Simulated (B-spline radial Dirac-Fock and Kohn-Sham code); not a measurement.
**Total and shell-resolved photoionisation of Md⁵⁺**

System: Md⁵⁺ in the configuration 1s2 2s2 2p6 3s2 3p6 3d10 4s2 4p6 4d10 4f14 5s2 5p6 5d10 5f10 6s2 6p6.

Method: independent-particle photoionisation in a Dirac-Hartree-Slater potential with a Latter tail, all multipoles, thresholds from Dirac-Fock ΔSCF. Computed with a radial finite-basis atomic code.

Computed thresholds (eV): K 145599.6, L1 28476.2, L2 27516.7, L3 21434.5, M1 7526.6, M2 7088.9, M3 5642.6, M4 4971.5, M5 4698.8, N1 2109.8, N2 1906.1, N3 1508.3, N4 1189.5, N5 1119.2, N6 697.7, N7 678.7, O1 554.0, O2 467.7, O3 365.1, O4 236.5, O5 221.0, O6 79.01, O7 76.48, P1 135.8, P2 105.7, P3 85.72.

| photon energy (eV) | total (b) | K (%) | L (%) | M (%) | N (%) | O (%) | P (%) |
| --- | --- | --- | --- | --- | --- | --- | --- |
| 176 | 2.474e+06 | – | – | – | – | 86.5 | 13.5 |
| 192 | 1.376e+06 | – | – | – | – | 79.9 | 20.1 |
| 241 | 1.033e+06 | – | – | – | – | 82.8 | 17.2 |
| 371 | 879200 | – | – | – | – | 89.9 | 10.1 |
| 392 | 884700 | – | – | – | – | 90.7 | 9.3 |
| 425 | 891300 | – | – | – | – | 91.8 | 8.2 |
| 710 | 2.435e+06 | – | – | – | 69.0 | 29.5 | 1.5 |
| 797 | 4.330e+06 | – | – | – | 84.5 | 14.7 | 0.7 |
| 1420 | 1.998e+06 | – | – | – | 85.2 | 14.1 | 0.7 |
| 3880 | 249800 | – | – | – | 82.8 | 16.0 | 1.1 |
| 4840 | 334500 | – | – | 55.7 | 36.3 | 7.4 | 0.6 |
| 5390 | 356200 | – | – | 67.8 | 26.3 | 5.5 | 0.4 |
| 15700 | 31260 | – | – | 73.8 | 20.6 | 5.0 | 0.6 |
| 18900 | 19470 | – | – | 73.8 | 20.5 | 5.1 | 0.7 |
| 31800 | 18970 | – | 73.3 | 19.6 | 5.5 | 1.4 | 0.2 |
| 33900 | 16160 | – | 73.5 | 19.5 | 5.4 | 1.4 | 0.2 |
| 52400 | 5302 | – | 74.2 | 18.9 | 5.3 | 1.4 | 0.2 |
| 80600 | 1717 | – | 74.6 | 18.6 | 5.2 | 1.4 | 0.3 |
| 125000 | 537.3 | – | 74.7 | 18.5 | 5.2 | 1.4 | 0.3 |
| 156000 | 1144 | 73.8 | 19.5 | 4.8 | 1.3 | 0.4 | 0.1 |

Run: 7.8 s of CPU time on 1 thread of Neoverse-V1 (shared host), peak memory 0.44 GiB.
